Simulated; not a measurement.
Polarisabilities and homonuclear dispersion coefficients (atomic units). Level of theory: scalar-relativistic Kohn-Sham, PBE, spin-polarised, spherical densities, finite nucleus; open shells are filled with parallel spins first (spin-orbit coupling, left out, can overturn this in heavy ions); Fermi nuclear charge, rms radius of each element as measured or else 0.836 A^(1/3) + 0.57 fm (a radial shooting solver on a logarithmic mesh with Libxc functionals). Response by self-consistent Sternheimer equations with the Hartree and adiabatic LDA kernel, the relativistic mass of each level held fixed and spin-orbit coupling left out. For heavy and open-shell atoms this level of theory can miss by tens of per cent. "Uncoupled" leaves out the induced potential. Quadrupole and octupole values are given only where no p, d or f shell is open.

species	configuration	alpha1 (bohr^3)	alpha1, uncoupled	alpha2 (bohr^5)	alpha3 (bohr^7)	C6	C8	recommended alpha1
Sr	[Kr] 5s2	187.9	346.9	4842	124400	2963	386800	197.2 +/- 0.2
Pb2+	[Hg]	13.18	25.59	45.97	369.9	91.34	1781	-
Sc3+	[Ar]	2.154	3.411	3.624	12.94	5.701	56.17	-
I+	[Kr] 4d10 5s2 5p4	20.49	33.67	-	-	177.4	-	-
Pa	[Rn] 5f2 6d1 7s2	160.3	403.3	-	-	2768	-	154 +/- 20
Zr+	[Kr] 4d2 5s1	55.05	83.42	-	-	461.9	-	-

Recommended values: Schwerdtfeger and Nagle, table of static dipole polarisabilities (2023 update), measured or computed.

Timing: 6 timed runs behind this needed 0.37 to 2.4 s of wall time each (median 0.96 s), on one thread (processor not recorded).
